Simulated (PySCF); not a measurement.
Telling isomers of C2H12N2OSi3 apart by NMR

[PySCF: σ from GIAO-PBE0/pcSseg-1; GFN2-xTB geometry; no relativistic terms; gas phase; one averaged value for each set of equivalent atoms; a single conformation]

References, each an isolated molecule treated in the same way: TMS for $^{1}$H and $^{13}$C. Where no couplings were computed, multiplicities follow the n + 1 count of equivalent neighbours, and m marks all less simple cases (inequivalent or close neighbours, rings, F or P nearby). Shifts are as computed. Against solution values, carbons near 30 ppm lie about +3 ppm off and those near 130 ppm about +5 ppm. Of 1211 compounds with measured shifts, 218 miss one by over three times the rms of a fit or turn the order of signals round; such compounds aren't used in these exercises. OH and NH positions are gas-phase values without hydrogen bonding to other molecules.

(1) Tabulate the signals of `CN[Si@H]1N[SiH2]C[SiH2]O1`, `CN([SiH3])C(=O)[Si@H](N)[SiH3]` and their relative energies.

(2) What is the quickest way to tell CN[Si@H]1N[SiH2]C[SiH2]O1 from CN([SiH3])C(=O)[Si@H](N)[SiH3]?

## Answers

(1) 
| SMILES | carbon types | δC | δH | E rel. (kcal/mol) |
| --- | --- | --- | --- | --- |
| CN[Si@H]1N[SiH2]C[SiH2]O1 | 1×CH2 1×CH3 | 27.5, -3.6 | 5.43 (m, 1H), 5.29 (m, 1H), 5.29 (m, 1H), 5.28 (m, 1H), 5.07 (s, 1H), 2.69 (s, 3H), 0.69 (br s, 1H), 0.58 (m, 1H), 0.04 (br s, 1H), -0.45 (m, 1H) | 0.0 |
| CN([SiH3])C(=O)[Si@H](N)[SiH3] | 1×C 1×CH3 | 197.1, 34.0 | 5.47 (q, 1H), 4.43 (s, 3H), 3.60 (d, 3H), 3.39 (s, 3H), 0.17 (br s, 2H) | 89.5 |

Energies are electronic energies at PBE0/pcSseg-1 on these geometries, without zero-point or thermal terms, each for the one conformer computed, which needn't be the lowest.

(2) Both give the same number of carbon signals, but DEPT or the intensities differ. The first has an sp3 CH2 bonded to 2 Si at -3.6 ppm, the second a carbonyl carbon (C) at 197.1 ppm. Their most deshielded carbons lie at 27.5 and 197.1 ppm.

Of two timed runs behind this (PBE0/pcSseg-1 NMR shielding; inputs of 20 atoms), the shorter took 73 s of wall time and the longer 2.6 min, on one thread of Arm Neoverse V1 or Intel Xeon at 2.5 GHz. The hosts were shared with other jobs.
